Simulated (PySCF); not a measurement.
One of the candidates below gave these computed data.

All candidates are C3H11FO2Si2.

- Dipole: 2.68 D [PBE0/pcSseg-1]
- Rotational structure: rotational constants A, B, C: 3.874, 0.529, 0.489 GHz [GFN2-xTB]
- 13C NMR: chemical shifts (computed TMS as zero) by class: 68.8 (1 C), 28.3 (2 C) ppm [GIAO PBE0/pcSseg-1]
- 1H NMR: chemical shifts (computed TMS as zero) by class: 5.14 (2 H), 4.97 (2 H), 4.44 (1 H), 1.30 (6 H) ppm [GIAO PBE0/pcSseg-1]
- NMR, other nuclei: isotropic shieldings of nuclei other than C and H, by class: 254 (1 O), 255 (1 O), 334 (1 F), 385 (1 Si), 396 (1 Si) ppm [GIAO PBE0/pcSseg-1]

Electronic properties: PySCF, gas phase, density fitting. Levels stand in brackets. One conformer (not necessarily the lowest) at the GFN2-xTB geometry, without solvent, vibrations or thermal averaging. NMR values are class means; diastereotopic atoms form classes of their own.

Problem. Which candidate is it?
A. `CO[Si@H](F)OCC[SiH3]`
B. `CC(C)O[SiH2]O[SiH2]F`
C. `CO[Si@@H](CF)O[SiH2]C`

Solution. B. It is `CC(C)O[SiH2]O[SiH2]F`. Numbering: `[CH3:1][CH:2]([CH3:3])[O:4][SiH2:5][O:6][SiH2:7][F:8]`. Its formula, C3H11FO2Si2, gives 0 degrees of unsaturation, so no ring and no π bond. 3 carbons fall into 2 classes; from least to most shielded: sp3 carbon bound to oxygen [C2] (68.8 ppm), methyl carbon [C1/C3] (28.3 ppm, 2 C). Hydrogen classes from least to most shielded: 2 H on an oxygen-bound silicon, Si5 (5.14 ppm), 2 H on a fluorine-bound silicon, Si7 (4.97 ppm), 1 H on an sp3 carbon bound to oxygen, C2 (4.44 ppm), 6 H on 2 methyl carbons, C1/C3 (1.30 ppm, a mean of values up to 0.8 ppm apart in this geometry). The other shieldings belong to: 254 ppm, silyl ether oxygen [O4]; 255 ppm, siloxane oxygen [O6]; 334 ppm, silicon-bound fluorine [F8]; 385 ppm, fluorine-bound silicon [Si7]; 396 ppm, oxygen-bound silicon [Si5]. The optimised geometry has point group C1 and is an asymmetric top.

The others, at the same levels:
- `CO[Si@@H](CF)O[SiH2]C` fails: it has 3 carbon classes against 2; its computed 13C shifts are 80.1 (1 C), 52.2 (1 C), 0.0 (1 C) ppm, 1H shifts are 5.33 (1 H), 5.31 (1 H), 5.02 (1 H), 4.60 (1 H), 4.57 (1 H), 3.93 (3 H), 0.42 (3 H) ppm and rotational constant A is 1.598 GHz (against 3.874 GHz).
- `CO[Si@H](F)OCC[SiH3]` fails: it has 3 carbon classes against 2; its computed 13C shifts are 62.7 (1 C), 51.1 (1 C), 15.5 (1 C) ppm, 1H shifts are 4.43 (1 H), 4.03 (1 H), 3.97 (1 H), 3.91 (3 H), 3.75 (3 H), 1.33 (1 H), 1.32 (1 H) ppm and rotational constant A is 4.269 GHz (against 3.874 GHz).

Each candidate is one conformer, not necessarily the lowest. The conformers computed, where there is a choice (atom-mapped SMILES and torsion angles):
- `[CH3:1][CH:2]([CH3:3])[O:4][SiH2:5][O:6][SiH2:7][F:8]`: C1–C2–O4–Si5 48°, C2–O4–Si5–O6 170°, O4–Si5–O6–Si7 117°, Si5–O6–Si7–F8 44°
- `[CH3:1][O:2][Si@@H:3]([CH2:4][F:5])[O:6][SiH2:7][CH3:8]`: C1–O2–Si3–C4 -171°, O2–Si3–C4–F5 179°, O2–Si3–O6–Si7 -142°, Si3–O6–Si7–C8 35°
- `[CH3:1][O:2][Si@H:3]([F:4])[O:5][CH2:6][CH2:7][SiH3:8]`: C1–O2–Si3–F4 -59°, O2–Si3–O5–C6 171°, Si3–O5–C6–C7 -169°, O5–C6–C7–Si8 179°

Run times: 3 timed runs behind this (PBE0/pcSseg-1 NMR shielding; inputs of 19 atoms) took 32 to 46 s of wall time each, on one thread of Arm Neoverse V1. The hosts were shared, so the times are rough.
